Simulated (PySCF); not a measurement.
Acid–base and redox partners of OS(=O)(=O)O. Gas-phase values, no solvent. One relaxed conformer stands for each flexible species; it need not be the lowest. Strings in code marks are SMILES.

The hole reorganisation energy (four-point) from two functionals at the same geometries (PBE0-D3(BJ)/def2-TZVP), both in PySCF: PBE-D3(BJ)/def2-TZVP and ωB97X-D3(BJ)/def2-TZVP. 

```json
[
 {"species": "neutral parent (`O=S(O)(=O)O` (O–S–O–H torsion -162°, O–S–O–H torsion -27°))", "PBE-D3(BJ)/def2-TZVP (eV)": "1.558", "ωB97X-D3(BJ)/def2-TZVP (eV)": "1.864"},
 {"species": "proton added at O1 (`O=S(O)(O)=[OH+]` (O–S–O–H torsion -40°, O–S–O–H torsion -40°))", "PBE-D3(BJ)/def2-TZVP (eV)": "1.842", "ωB97X-D3(BJ)/def2-TZVP (eV)": "2.306"},
 {"species": "proton added at O4 (`OS([OH2+])(=O)=O` (not the most basic site))", "PBE-D3(BJ)/def2-TZVP (eV)": "1.769", "ωB97X-D3(BJ)/def2-TZVP (eV)": "1.958"}
]
```

Over these rows, drawn at random from the members with no instability flagged (it was tested for open shells, ions and some series alone), PBE minus ωB97X-D3(BJ): mean -0.320 eV, from -0.464 eV to -0.189 eV.
